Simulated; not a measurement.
Correlation energies from several functionals, in hartree. Species: B+ [He] 2s2; Cr [Ar] 3d5 4s1; Ag [Kr] 4d10 5s1. Calculated with a radial shooting solver on a logarithmic mesh with Libxc functionals: non-relativistic Kohn-Sham, LDA (Slater exchange, Perdew-Wang correlation), spin-polarised, spherical densities, point nucleus. Every spin shell is full or empty, so the densities are truly spherical. Functionals are evaluated on that one density, not self-consistently.

functional         B+        Cr       Ag
PW92         -0.25161   -1.9370  -4.4411
VWN5         -0.25257   -1.9468  -4.4608
PZ           -0.25141   -1.9269  -4.4386
Wigner       -0.19345   -1.1090  -2.4924
PBE         -0.091601  -0.98272  -2.4714
PBEsol       -0.11250   -1.1354  -2.7997
LYP          -0.10694   -1.0085  -2.3654
P86          -0.10081   -1.1160  -2.8005
PW91         -0.10246   -1.0730  -2.6694
AM05         -0.22051   -1.7751  -4.1324
SCAN        -0.091089  -0.99240  -2.4770
r2SCAN      -0.091330   -1.0012  -2.4910
B95          -0.10576   -1.1535  -2.9947
Tao-Mo      -0.070309  -0.92340  -2.3852

Run times: 3 timed runs behind this took 0.12 to 0.31 s of wall time each, on one thread (processor not recorded).
